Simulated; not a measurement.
Reactions of C2H7BO2S (`COB(S)OC`).

Program: an electronic-structure code. Geometries: PBE0-D4/def2-TZVP. ΔE: electronic, gas phase. CCSD(T)/CBS is the MP2 limit (def2-TZVPP, def2-QZVPP) plus CCSD(T) − MP2 in def2-TZVPP, frozen cores. This one scheme is used for every species. No spin–orbit coupling; open shells (•) take unrestricted orbitals. Elements past krypton have def2 core potentials. For Sn outer-core shells are correlated without core-valence functions, which leaves a few kJ/mol of doubt a bond. Each species was taken in one conformer, which may not be the lowest.

| reaction | CCSD(T)/CBS(def2) (kJ/mol) |
| --- | --- |
| `COB(S)OC` + H–F → `COB(F)OC` + H₂S | -73 |
| `COB(S)OC` + `O[SiH3]` → `COB(S)O[SiH3]` + CH₃OH | ? |
| `COB(S)OC` + `[NH2][Sn][SH]` → `C[S][Sn][NH2]` + `COB(O)S` | ? |
| `COB(S)OC` → `CO[B]OC`• + `[SH]`• | 456 |
| `COB(S)OC` + `[OH][SnH]([Cl])[Cl]` → `C[O][SnH]([Cl])[Cl]` + `COB(O)S` | 1 |
| `COB(S)OC` + `C=C(F)[SiH3]` → `C/C=C(\F)[SiH3]` + `COB(O)S` | -66 |
| `COB(S)OC` + `CCNC` → `CCN(C)C` + `COB(O)S` | -34 |

**Question.** Fill in the missing values. (An estimate is asked.)

**Answer.** The calculation gave: `COB(S)OC` + `O[SiH3]` → `COB(S)O[SiH3]` + CH₃OH: +2.5 kJ/mol; `COB(S)OC` + `[NH2][Sn][SH]` → `C[S][Sn][NH2]` + `COB(O)S`: -32.5 kJ/mol.

Largest T1 diagnostic: 0.016, for `[NH2][Sn][SH]`.

Wall-clock times of runs on species here: PBE0-D4/def2-TZVP vibrational analysis (14 runs), 1.2 s to 3.6 min each. They ran on 2 to 4 threads of various AMD EPYC and Arm Neoverse processors (where recorded), plus one NVIDIA H100 GPU for one of the runs. Some shared hosts and GPUs; development build.
